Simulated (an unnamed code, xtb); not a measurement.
One start relaxed at several levels (xtb for GFN2-xTB, else the unnamed code in def2-TZVP; the unnamed code runs unrestricted): C3H11Si2, drawn as CCC[SiH][SiH3].

```xyz
16

C     -0.1130    -0.8603     0.6350
C      0.9496     0.2247     0.4463
Si     1.1783     0.6374    -1.3683
Si    -0.6721     1.5855    -2.1870
C     -0.2824    -1.2109     2.1101
H      0.1829    -1.7771     0.0797
H     -1.0890    -0.5059     0.2383
H      1.9242    -0.1263     0.8474
H      0.6511     1.1501     0.9833
H      1.4887    -0.5867    -2.1214
H     -0.9846     2.7933    -1.4090
H     -0.4552     1.9470    -3.5956
H     -1.7912     0.6368    -2.0904
H     -1.0585    -1.9976     2.2183
H      0.6728    -1.5944     2.5279
H     -0.6016    -0.3155     2.6852
```
Charge 0, spin multiplicity 2.

Bonds are judged by distance (1.2 times the sum of covalent radii, 1.32 for bridging hydrogen, 1.5 where pieces are held stiffly; atoms across a flat four-ring of two O, N, S or halogen bridges, and doubly bridged s-block atoms, are not joined).

The multiplicity alone is fixed; the levels may sit in different spatial states.

| level | first stationary point | lowering from it (kcal/mol) | final structure | point group | C–C bonds (Å) | C–Si bonds (Å) | Si–Si bonds (Å) | lowest mode (cm⁻¹) | rough cost (core-s, shared machine) |
|---|---|---|---|---|---|---|---|---|---|
| GFN2-xTB | minimum | 0.0 | same bonds | C1 | 1.525 to 1.527 | 1.912 | 2.283 | 46 | - |
| PBE-D3(BJ) | minimum | 0.0 | same bonds | C1 | 1.530 to 1.539 | 1.898 | 2.336 | 44 | 500 |

GFN2-xTB: This xTB method has no spin polarisation; the multiplicity only sets the occupations.
PBE-D3(BJ): Another start of this set ends 16.0 kcal/mol lower at this level (C[SiH]C[SiH2]C; C1).
PBE-D3(BJ): At the end point <S²> = 0.75.
